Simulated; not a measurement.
Reactions of AlClFH3Si (`[F][AlH][SiH2]Cl`).

Calculated with an electronic-structure code (gas phase, PBE0-D4/def2-TZVP geometries, no zero-point term in ΔE). CCSD(T)/CBS adds triple-zeta CCSD(T) − MP2 to the extrapolated MP2 energy (def2 sets, frozen cores). This one scheme is used for every species. Functionals use def2-TZVPP. For Br outer-core shells are correlated without core-valence functions, which leaves a few kJ/mol of doubt a bond. Scalar relativity is left out up to krypton. One conformer a species, not always the lowest. Close contacts that the SMILES don't draw, and that count in the energies: Cl···Al 2.50 Å in `[SiH3][CH2][AlH][SiH2]Cl`.

| reaction | PBE0-D4 (kcal/mol) | HF/CBS(def2) (kcal/mol) | PBE-D4 (kcal/mol) | ωB97X-V (kcal/mol) | CCSD(T)/CBS(def2) (kcal/mol) |
| --- | --- | --- | --- | --- | --- |
| `[F][AlH][SiH2]Cl` + CH₃OH → `C[O][AlH][F]` + `[SiH3]Cl` | -30.0 | -37.8 | -28.8 | -33.5 | -33.8 |
| `[F][AlH][SiH2]Cl` + `COBO` → `O[BH][AlH][F]` + `CO[SiH2]Cl` | 19.9 | 16.7 | 20.2 | 17.5 | 17.2 |
| `[F][AlH][SiH2]Cl` + H₂ → `[AlH2][SiH2]Cl` + H–F | 39.0 | 39.9 | 39.9 | 40.9 | 40.9 |
| `[F][AlH][SiH2]Cl` + `N=C=O` → `O=C=[N][AlH][F]` + `[SiH3]Cl` | -32.0 | -42.2 | -29.5 | -35.1 | -35.7 |
| `[F][AlH][SiH2]Cl` + CH₃NH₂ → `CN[SiH2]Cl` + `[F][AlH2]` | -13.4 | -18.5 | -12.2 | -16.1 | -16.3 |
| `[F][AlH][SiH2]Cl` + `Br[SiH]1CC1` → `Cl[SiH2][SiH]1CC1` + `[F][AlH][Br]` | -19.7 | -18.7 | -19.3 | -19.3 | -20.2 |
| `[F][AlH][SiH2]Cl` + `FCN[SiH3]` → `[SiH3][NH][AlH][SiH2]Cl` + `FCF` | 21.2 | 23.0 | 21.5 | 22.2 | 22.9 |
| `[F][AlH][SiH2]Cl` + `[SiH3]C[SiH](Cl)Cl` → `[SiH3][CH2][AlH][SiH2]Cl` + `F[SiH](Cl)Cl` | 11.0 | 16.9 | 10.4 | 12.4 | 12.4 |
| `[F][AlH][SiH2]Cl` + `O=CC(F)BF` → `F[BH][AlH][F]` + `O=CC(F)[SiH2]Cl` | 14.8 | 13.9 | 14.7 | 13.2 | 13.0 |
| `[F][AlH][SiH2]Cl` + H₂O → `O[SiH2][AlH][F]` + HCl | 5.3 | 3.0 | 5.0 | 3.9 | 4.7 |

Largest T1 diagnostic: 0.018, for `N=C=O`.

Wall-clock times of runs on species here (2 to 13 atoms): PBE-D4/def2-TZVPP single point (30 runs), 0.1 to 4.6 s each; wB97X-V/def2-TZVPP single point (30 runs), 0.15 to 16 s each; PBE0-D4/def2-TZVP relaxation (30 runs), 0.15 s to 2 min each; PBE0-D4/def2-TZVP vibrational analysis (26 runs), 0.15 s to 4 min each. They ran on 2 to 4 threads of various AMD EPYC, Arm Neoverse and Intel Xeon processors (where recorded). Some hosts were shared, so the times are rough. The program was a development build.
